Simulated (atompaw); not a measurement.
## What one change does to a pseudopotential (curium (Cm), PAW (atompaw))

```json
{
  "Element": "curium (Cm)",
  "Generator": "atompaw 4.2.0.5",
  "Type": "PAW",
  "Functional": "LDA (PW92)",
  "Relativity": "scalar-relativistic",
  "Frozen core": "[Rn]",
  "Valence charge": "10",
  "Reference configuration": "5f7 6d1 7s2 7p0",
  "Partial waves": "7s (bound): rc 3.00 bohr; 7s channel at 0.25 Ry: rc 3.00 bohr; 7p (bound, empty): rc 3.00 bohr; 7p channel at 0.85 Ry: rc 3.00 bohr; 6d (bound): rc 3.00 bohr; 6d channel at 4.2 Ry: rc 3.00 bohr; 5f (bound): rc 1.15 bohr; 5f channel at 1.6 Ry: rc 1.15 bohr",
  "Local potential": "bessel scheme, radius 1.95 bohr",
  "Core correction": "smooth core density matched at 2.70 bohr",
  "Augmentation charge": "gaussian compensation charge, radius 2.70 bohr; PAW radius 3.00 bohr; waves and projectors: custom polynom gramschmidtortho"
}
```

All-electron outer shells of the reference configuration (LDA (PW92), scalar-relativistic, ld1.x):

```json
{"shell": "6s", "level (eV)": "-56.28", "outermost node (bohr)": "0.71", "outermost maximum (bohr)": "1.23"}
{"shell": "6p", "level (eV)": "-26.10", "outermost node (bohr)": "0.82", "outermost maximum (bohr)": "1.49"}
{"shell": "5f", "level (eV)": "-6.92", "outermost node (bohr)": "0.40", "outermost maximum (bohr)": "0.91"}
{"shell": "7s", "level (eV)": "-4.70", "outermost node (bohr)": "1.60", "outermost maximum (bohr)": "3.23"}
{"shell": "6d", "level (eV)": "-2.18", "outermost node (bohr)": "0.98", "outermost maximum (bohr)": "2.25"}
{"shell": "7p", "level (eV)": "-1.18", "outermost node (bohr)": "2.06", "outermost maximum (bohr)": "4.76"}
```

Change: all radii scaled by about 1.17 (s 3.50, p 3.50, d 3.50, f 1.34 bohr); local potential bessel scheme, radius 2.28 bohr; augmentation gaussian compensation charge, radius 3.16 bohr; PAW radius 3.50 bohr; waves and projectors: custom polynom gramschmidtortho; core correction smooth core density matched at 3.16 bohr.

Cutoffs: the cutoffs (Ry, on a coarse ladder) from which the occupation-weighted sum of valence levels, in a spherical-Bessel basis at the reference potential, stays within 10 and 1 mRy of its value at 400 Ry; they do not see the model core or the augmentation charge, which bear on the density cutoff.

What does the change do?

The potential gets softer (140 Ry and 230 Ry → 110 Ry and 160 Ry); both files keep a bound ghost (p, s). A larger radius leaves more room for a smooth pseudo-wave, so fewer plane waves are needed.

```tsv
quantity	base	changed
cutoff, loose	140 Ry	110 Ry
cutoff, tight	230 Ry	160 Ry
loose cutoff by channel (10 mRy a level)	s 6 Ry, d 8 Ry, f 80 Ry	s 6 Ry, d 6 Ry, f 70 Ry
bound ghosts	s, p	s, p
lowest overlap eigenvalue by channel	s 0.24, p 0.71, d 0.84, f 1.00	s 0.04, p 0.51, d 0.66, f 1.00
```

 A true bound ghost makes a file unfit for plane-wave use even where its test errors are small: the radial tests pick states by their node count and pass the ghost by. The cutoffs see the waves, projectors and local potential, not the compensation charge or the core.

Of two timed runs behind this, the shorter took 18 s of wall time and the longer 20 s, on one thread (processor not recorded).
